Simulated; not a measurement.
**Cost against result**

Saddle point of CH6GeO2, singlet (CH₆GeO₂ ([CH3][O][GeH2][OH]) → CH₄GeO ([CH2]1[O][GeH2]1) + H₂O; bonds formed: Ge1–C4, O2–H5; bonds broken: Ge1–O2, C4–H5), PBE0-D4/def2-TZVP structure:

Ge1  (-0.396, -0.542, 0.795)
O2  (0.845, 1.119, 0.883)
O3  (-0.970, -1.242, -0.737)
C4  (0.037, -0.281, -1.233)
H5  (0.667, 0.741, -0.199)
H6  (0.541, -1.487, 1.540)
H7  (-1.563, 0.109, 1.547)
H8  (0.410, 1.963, 1.055)
H9  (0.858, -0.805, -1.727)
H10  (-0.430, 0.426, -1.924)
(Å)

Barriers are electronic and count from the start structure reached by relaxing down the imaginary mode.

Program: an electronic-structure code. Basis: as named in each row. Cores are frozen in the correlated methods. Filled d shells of the heavier atoms are correlated. The def2 sets are not built for correlating such inner shells, so the correlated values are less sure here. B3LYP uses VWN-RPA correlation. Extrapolation: Hartree–Fock as exp(−7.88 √X), correlation as X^−2.97.

Times are rough, for one single point on 4 threads of a shared host (Arm Neoverse V1).

The estimate by CCSD(T) at an estimated basis limit (MP2 extrapolated from triple and quadruple zeta, plus CCSD(T) − MP2 in triple zeta) is 3.315 eV.

| method | basis | time (s) | barrier (eV) | method less estimate |
| --- | --- | --- | --- | --- |
| HF | STO-3G | under 1 | 4.703 | 1.388 |
| SPW92 | def2-SVP | under 1 | 2.747 | -0.568 |
| PBE-D4 | STO-3G | under 1 | 2.589 | -0.727 |
| B3LYP-D4 | 6-31G | under 1 | 3.447 | 0.132 |
| PBE-D4 | def2-SVP | under 1 | 2.927 | -0.388 |
| PBE0-D4 | def2-SVP | 1 | 3.223 | -0.093 |
| SPW92 | def2-TZVPP | 1 | 2.686 | -0.629 |
| PBE-D4 | def2-TZVPP | 2 | 2.864 | -0.452 |
| BLYP-D4 | def2-TZVPP | 2 | 3.099 | -0.216 |
| BHLYP-D4 | def2-TZVPP | 2 | 3.646 | 0.331 |
| B3LYP-D4 | def2-TZVPP | 3 | 3.312 | -0.003 |
| CAM-B3LYP-D4 | def2-TZVPP | 3 | 3.406 | 0.091 |
| PBE0-D4 | def2-TZVPP | 3 | 3.146 | -0.170 |
| r2SCAN-D4 | def2-TZVPP | 4 | 3.114 | -0.201 |
| r2SCAN0-D4 | def2-TZVPP | 4 | 3.300 | -0.016 |
| RPA on PBE | def2-TZVPP | 5 | 3.253 | -0.062 |
| wB97M-V | def2-SVP | 5 | 3.315 | -0.001 |
| B2PLYP | def2-TZVPP | 6 | 3.337 | 0.022 |
| PBE-QIDH | def2-TZVPP | 6 | 3.311 | -0.004 |
| CCSD(T) | def2-SVP | 7 | 3.567 | 0.252 |
| wB97X-V | def2-TZVPP | 7 | 3.345 | 0.030 |
| B97M-V | def2-TZVPP | 8 | 3.281 | -0.034 |
| wB97M-V | def2-TZVPP | 8 | 3.260 | -0.056 |
| MP2 | def2-QZVPP | 23 | 3.258 | -0.057 |
| CCSD(T) | def2-TZVPP | 160 | 3.324 | 0.008 |

All methods are single points on the PBE0-D4 structures.

The T1 diagnostic stays at or below 0.014.

Labels in which every atom is bracketed show which atoms are joined, not bond orders.
